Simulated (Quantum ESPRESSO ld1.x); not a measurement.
Q: Species: No V. Configuration: [Rn] 5f12. Method: Dirac Kohn-Sham, HCTH/120, spin-unpolarised, spherical densities, point nucleus; open shells are shared between the two j in proportion to 2j + 1; computed with ld1.x of Quantum ESPRESSO 7.5. Some entries of the table are withheld. Estimate them.

orbital,occ.,eigenvalue (eV),<r> (bohr),<r^2> (bohr^2)
1s1/2,2,-150012,0.01158,0.0001917
2s1/2,2,-29240.0,0.04771,0.002775
2p1/2,2,-28268.3,0.03803,0.001864
2p3/2,4,-21771.7,0.04974,0.003019
3s1/2,2,-7652.13,0.1251,0.01808
3p1/2,2,-7214.82,0.1168,0.01607
3p3/2,4,-5676.68,0.1377,0.02208
3d3/2,4,(1),0.1180,0.01634
3d5/2,6,(2),0.1239,0.01790
4s1/2,2,-2096.73,0.2694,0.08216
4p1/2,2,-1894.78,(3),0.08094
4p3/2,4,-1472.76,(4),0.1063
4d3/2,4,-1164.00,0.2988,0.1028
4d5/2,6,-1090.04,0.3100,0.1104
4f5/2,6,-682.488,0.2915,0.09861
4f7/2,8,-661.651,0.2968,0.1021
5s1/2,2,-523.650,0.5444,0.3317
5p1/2,2,-439.524,0.5598,0.3522
5p3/2,4,-327.783,0.6420,0.4629
5d3/2,4,-207.051,0.6967,(5)
5d5/2,6,-190.572,0.7240,(6)
6s1/2,2,-110.957,1.176,1.542
6p1/2,2,(7),1.288,1.860
6p3/2,4,(8),1.521,2.590
5f5/2,5.14286,-55.9754,0.9564,(9)
5f7/2,6.85714,-53.3430,0.9822,(10)

A: 
(1) 3d3/2 eigenvalue (eV): -5022.71
(2) 3d5/2 eigenvalue (eV): -4732.18
(3) 4p1/2 <r> (bohr): 0.2663
(4) 4p3/2 <r> (bohr): 0.3059
(5) 5d3/2 <r^2> (bohr^2): 0.5511
(6) 5d5/2 <r^2> (bohr^2): 0.5952
(7) 6p1/2 eigenvalue (eV): -84.7655
(8) 6p3/2 eigenvalue (eV): -65.5812
(9) 5f5/2 <r^2> (bohr^2): 1.089
(10) 5f7/2 <r^2> (bohr^2): 1.151

Run time: the run behind this took 1.4 s on one thread (processor not recorded).
